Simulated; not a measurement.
Question: Coulomb parameter of the 4d shell of the molybdenum ion Mo2+ in the model configuration [Kr] 4d2.5 5s1.5, as a second difference U = [E(n + 0.5) + E(n - 0.5) - 2 E(n)] / (0.5)^2 with all orbitals relaxed. "Bare": the charge of the atom changes with n. "Screened": the 5s shell takes up the change at fixed total charge, which measures U(4d,4d) + U(5s,5s) - 2 U(4d,5s). Calculated with a radial shooting solver on a logarithmic mesh with Libxc functionals: scalar-relativistic Kohn-Sham, LDA (Slater exchange, Perdew-Wang correlation), spin-unpolarised, spherical densities, point nucleus. Estimate both.

Answer: U(bare) = 12.026 eV, U(screened by 5s) = 1.631 eV, against the Slater integral F0(4d,4d) = 15.112 eV with frozen orbitals.

Run times: 5 timed runs behind this took 0.08 to 0.09 s of wall time each (median 0.08 s), on one thread (processor not recorded).
